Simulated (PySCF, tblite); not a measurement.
Isomers of C9H9PS, one GFN2-xTB conformer each. Single-point energies are computed at PBE0/pcSseg-1 (PySCF, gas phase, no added dispersion term), electronic only.

Question: Rank them by PBE0/pcSseg-1 energy, lowest first (kcal/mol).
A. `[CH:1]#[C:2][CH2:3][P:4]([CH:5]=[CH2:6])[c:7]1[cH:8][cH:9][cH:10][s:11]1` with C2–C3–P4–C5 -53°, C3–P4–C5–C6 -139°, C3–P4–C7–C8 85°
B. `C[P@]1(=S)C=CC2=CC=CC=C21`

Answer: B (0.0), A (87.2).

As drawn, the higher has a C≡C bond, which the lower lacks. GFN2-xTB itself gives, in the same order: 0.0, 86.4. Both levels put the same isomer lowest.

Question: Which frontier levels, dipoles and rotational constants go with these structures?

Answer: 
```json
{"SMILES": "C[P@]1(=S)C=Cc2ccccc21", "HOMO (eV, PBE0/pcSseg-1)": "-6.40", "LUMO (eV)": "-1.93", "dipole (D)": "4.86", "A, B, C (MHz)": "1549, 656.3, 569.2"}
{"SMILES": "C#CCP(C=C)c1cccs1", "HOMO (eV, PBE0/pcSseg-1)": "-6.48", "LUMO (eV)": "-0.70", "dipole (D)": "0.41", "A, B, C (MHz)": "1183, 714.5, 637.8"}
```

Question: What happens when harmonic zero-point energies from GFN2-xTB frequencies are added?

Answer: 
```tsv
SMILES	ZPE (kcal/mol)	electronic (kcal/mol)	with ZPE (kcal/mol)
C[P@]1(=S)C=Cc2ccccc21	93.2	0.0	0.0
C#CCP(C=C)c1cccs1	89.9	87.2	83.9
```

The zero-point energies span 3.3 kcal/mol. The order is unchanged.

Wall time of the runs with 20 atoms in the input: PBE0/pcSseg-1 NMR shielding in PySCF (2 runs), 64 to 79 s each. They ran on one thread of Arm Neoverse V1 or Arm Neoverse V2. The times give a sense of scale. The hosts were shared, so the times are rough.
